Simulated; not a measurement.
Q: Coulomb parameter of the 4f shell of the ytterbium ion Yb3+ in the model configuration [Xe] 4f12 5d1, as a second difference U = [E(n + 1) + E(n - 1) - 2 E(n)] / (1)^2 with all orbitals relaxed. "Bare": the charge of the atom changes with n. "Screened": the 5d shell takes up the change at fixed total charge, which measures U(4f,4f) + U(5d,5d) - 2 U(4f,5d). All-electron calculation, Dirac Kohn-Sham, LDA (Slater exchange, Perdew-Wang correlation), spin-unpolarised, spherical densities, point nucleus; open shells are shared between the two j in proportion to 2j + 1. Program: a radial shooting solver on a logarithmic mesh with Libxc functionals. Estimate both.

A: U(bare) = 20.788 eV, U(screened by 5d) = 5.981 eV.

Time and hardware: 5 timed runs behind this needed 0.18 to 0.21 s of wall time each (median 0.2 s), on one thread (processor not recorded).
